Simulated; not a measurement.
The numbers below are computed, except where a source is named.
Es XCII, 8 electrons, occupied as [He] 2s2 2p4 (the NIST ground configuration).

Code: a radial shooting solver on a logarithmic mesh with Libxc functionals. Model: scalar-relativistic Kohn-Sham, LB94 model potential, spin-polarised, spherical densities, finite nucleus; open shells are filled with parallel spins first (spin-orbit coupling, left out, can overturn this in heavy ions); Fermi nuclear charge, rms radius 5.85 fm (estimated from 0.836 A^(1/3) + 0.57 fm).

Energy parts (eV):
kinetic: 695853.41
electron-nucleus: -1235833.00
Hartree: 22102.70
(The LB94 potential has no energy functional, so no total or exchange-correlation energy is given.)

Orbitals (lengths in bohr, moments of r in powers of bohr; <r^-3> diverges for s and p1/2):
| orbital | occ. | eigenvalue (eV) | <r^-3> |
|---|---|---|---|
| 1s down | 1 | -150622.9 | - |
| 1s up | 1 | -150614.3 | - |
| 2s up | 1 | -37163.48 | - |
| 2s down | 1 | -37091.91 | - |
| 2p up | 3 | -32058.00 | 69210 |
| 2p down | 1 | -31987.55 | 69260 |

The highest occupied level is 2p down at -31988 eV. Spin moment in Bohr magnetons: 2. The spin density at the nucleus is -273 e/bohr^3 (1s -1096, 2s 823). The density falls to 0.001 e/bohr^3 at r = 0.23 bohr. The electron density at the nucleus is 1.212e+07 e/bohr^3 (large components only). For comparison, the ionisation energy in NIST's Atomic Spectra Database is 30700 eV (theoretical). In exact Kohn-Sham theory the highest level is minus the ionisation energy, but local and semilocal functionals leave it too shallow, through self-interaction and a potential that decays too fast; potentials with the right tail come closer. Summed over all electrons, <r^2> = 0.01742 bohr^2, which gives a Langevin (diamagnetic) susceptibility term of -0.0138 x 10^-6 cm^3/mol.

Timing: the run behind this took 0.11 s of wall time on one thread (processor not recorded).
